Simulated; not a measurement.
Ce3+, configuration [Kr] 4d10 4f1 5s1 5p6 5d1 (not the ground configuration). Method: scalar-relativistic Kohn-Sham, PBE, spin-polarised, spherical densities, finite nucleus; open shells are filled with parallel spins first (spin-orbit coupling, left out, can overturn this in heavy ions); Fermi nuclear charge, rms radius 4.8771 fm; computed with a radial shooting solver on a logarithmic mesh with Libxc functionals.

X-ray form factor f0, the Fourier transform of the density (f0(0) = 55):

| sin(theta)/lambda (1/angstrom) | f0 (electrons) |
|---|---|
| 0.05 | 54.263 |
| 0.1 | 52.235 |
| 0.15 | 49.366 |
| 0.2 | 46.158 |
| 0.25 | 42.993 |
| 0.3 | 40.077 |
| 0.4 | 35.165 |
| 0.5 | 31.198 |
| 0.6 | 27.820 |
| 0.8 | 22.453 |
| 1 | 18.850 |
| 1.25 | 15.966 |
| 1.5 | 13.743 |
| 2 | 9.834 |

Run time: the run behind this took 0.32 s of wall time on one thread (processor not recorded).
